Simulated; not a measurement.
Question: Bk, 97 electrons, occupied as [Rn] 5f9 6d1 7s1 (not the ground configuration). All-electron calculation, Dirac Kohn-Sham, PBE, spin-unpolarised, spherical densities, finite nucleus; open shells are shared between the two j in proportion to 2j + 1; Fermi nuclear charge, rms radius 5.82 fm (estimated from 0.836 A^(1/3) + 0.57 fm). Program: a radial shooting solver on a logarithmic mesh with Libxc functionals. Some entries of the table are withheld. Estimate them.

orbital,occ.,eigenvalue (eV),r(max) (bohr),<1/r> (bohr^-1)
1s1/2,2,-131698.7,0.007361,135.0
2s1/2,2,-25103.82,0.04472,34.58
2p1/2,2,-24284.22,0.03138,34.60
2p3/2,4,-19288.13,0.04098,24.24
3s1/2,2,-6442.579,0.1266,12.50
3p1/2,2,-6061.146,0.1167,12.43
3p3/2,4,-4894.058,0.1356,9.677
3d3/2,4,-4288.905,0.1038,9.581
3d5/2,6,-4059.552,0.1088,9.059
4s1/2,2,-1690.283,0.2809,5.367
4p1/2,2,-1514.024,0.2762,5.261
4p3/2,4,-1201.687,0.3123,4.319
4d3/2,4,-921.4230,0.2993,4.144
4d5/2,6,-865.0786,0.3094,3.960
4f5/2,6,-495.9507,0.2599,3.713
4f7/2,8,-480.6212,0.2642,3.644
5s1/2,2,-382.5485,0.5756,2.419
5p1/2,2,(1),0.5888,2.309
5p3/2,4,(2),0.6616,1.952
5d3/2,4,-127.6234,0.7051,1.732
5d5/2,6,-115.9299,0.7283,1.659
6s1/2,2,-53.6964,1.215,1.007
6p1/2,2,-32.8121,1.321,0.8885
6p3/2,4,-20.7679,1.535,0.7285
5f5/2,3.85714,-4.0690,0.8888,1.110
7s1/2,1,-3.9294,3.352,0.3107
5f7/2,5.14286,-2.6181,0.9077,1.069
6d3/2,0.4,(3),2.333,0.3662
6d5/2,0.6,(4),2.575,0.3203

Answer: 
(1) 5p1/2 eigenvalue (eV): -311.1112
(2) 5p3/2 eigenvalue (eV): -232.5887
(3) 6d3/2 eigenvalue (eV): -1.1391
(4) 6d5/2 eigenvalue (eV): -0.7693

The run behind this took 0.22 s (wall time) on one thread (processor not recorded).
